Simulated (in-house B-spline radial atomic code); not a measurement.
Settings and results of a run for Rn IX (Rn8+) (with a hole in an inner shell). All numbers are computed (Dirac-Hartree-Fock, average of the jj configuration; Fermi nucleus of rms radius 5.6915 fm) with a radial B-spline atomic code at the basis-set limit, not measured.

In the input, a minus or plus after the letter marks the j = l - 1/2 or j = l + 1/2 subshell.

Command:
```bash
python run_scf.py task.json out
```
Settings (nuclear radius in fm, mass in u):
```
Z                86
configuration    1s2 2s2 2p6 3s2 3p-1 3p+4 3d10 4s2 4p6 4d10 4f14 5s2 5p-2 5p+3 5d10 6s2
hamiltonian      dirac
method           hf
spin_polarised   False
nucleus          fermi
rms_radius       5.6915
atomic_mass      222.01758
speed_of_light   137.035999084
```

Output (hartree, bohr):
```
 radial grid: 67 intervals, B-splines of order 8, outer radius 22.069 bohr

 iter        energy (Eh)    residual
    1      -23412.488046    1.34e+00
    2      -23425.782852    4.62e-01
    3      -23429.035607    1.18e-01
    4      -23429.205857    4.31e-02
    5      -23429.222192    9.07e-03
    6      -23429.223886    5.28e-03
    7      -23429.224053    3.48e-04
    8      -23429.224054    3.43e-05
    9      -23429.224054    1.46e-06
   10      -23429.224054    8.19e-08

 total energy                    -23429.22405
 kinetic                           27704.8579
 electron-nucleus                 -59254.8342
 electron-electron                  8120.7522

 first-order corrections (not in the total)
   Gaunt                            32.2623
   retardation                      -3.4178
   frequency dependence             -0.7245
   self-energy                      25.4464
   Uehling                          -5.7501
   Wichmann-Kroll                    0.2819
   recoil                            0.0343

 orbital      occ     eigenvalue          <r>       <r^2>       <1/r>       <r^4>     <1/r^3>       r_max    small
 1s1/2      2.000     -3650.7648    0.0150409 0.000315208     109.183 2.78562e-07           -    0.009127  1.09e-01
 2s1/2      2.000      -677.0440    0.0624484  0.00468607      27.264  3.8915e-05           -      0.0536  2.54e-02
 2p1/2      2.000      -650.5006    0.0511057  0.00328815     27.1472 2.29311e-05           -     0.03895  2.54e-02
 2p3/2      4.000      -549.4246    0.0604246  0.00444821     21.0896 3.88895e-05     27701.5     0.04706  2.21e-02
 3s1/2      2.000      -173.2495     0.161873   0.0301338     10.0116  0.00137785           -      0.1506  8.68e-03
 3p1/2      1.000      -162.0409     0.153263   0.0275185     9.89239  0.00121672           -      0.1402  8.59e-03
 3p3/2      4.000      -138.3858     0.169508   0.0334028      8.3209   0.0017512     6747.81      0.1562  7.65e-03
 3d3/2      4.000      -119.2174     0.146834   0.0253014     8.20823  0.00113072     1189.87      0.1208  7.52e-03
 3d5/2      6.000      -114.7425     0.151888   0.0269405      7.8629  0.00126588     950.086      0.1252  7.26e-03
 4s1/2      2.000       -46.6875     0.353549    0.141141     4.28253   0.0285716           -       0.336  3.07e-03
 4p1/2      2.000       -41.3301     0.353141    0.142107     4.19819   0.0297038           -      0.3334  3.01e-03
 4p3/2      4.000       -35.3834     0.386614    0.169842     3.63927   0.0422913     1732.17       0.364  2.62e-03
 4d3/2      4.000       -26.8370     0.385631    0.171443      3.4585   0.0456128      284.43      0.3529  2.42e-03
 4d5/2      6.000       -25.7021     0.395894    0.180432     3.33939   0.0503726     222.232      0.3622  2.33e-03
 4f5/2      6.000       -14.4246     0.392121    0.180995     3.04888    0.059763     52.6284       0.313  1.99e-03
 4f7/2      8.000       -14.1738     0.396714    0.185097       3.009   0.0623558     49.9703      0.3167  1.95e-03
 5s1/2      2.000       -12.8477     0.757624    0.640738     1.84042    0.576737           -      0.7124  8.96e-04
 5p1/2      2.000       -10.8406     0.796155    0.710697     1.73177    0.723123           -      0.7394  8.17e-04
 5p3/2      3.000        -9.5519     0.866592    0.841294     1.54747     1.01095     366.878      0.8051  7.09e-04
 5d3/2      4.000        -6.4109     0.978151     1.08138     1.34073     1.73931      48.784      0.8816  5.53e-04
 5d5/2      6.000        -6.1752       1.0073     1.14606     1.29389     1.95168     37.2921      0.9066  5.22e-04
 6s1/2      2.000        -4.4762      1.58412     2.78106    0.836339     10.5878           -       1.505  2.55e-04
```

Cost of the run: 2.1 s on 1 thread of Arm Neoverse N1, with other jobs on the host.

For the Dirac Hamiltonian the kinetic term is c α·p + (β - 1)c².
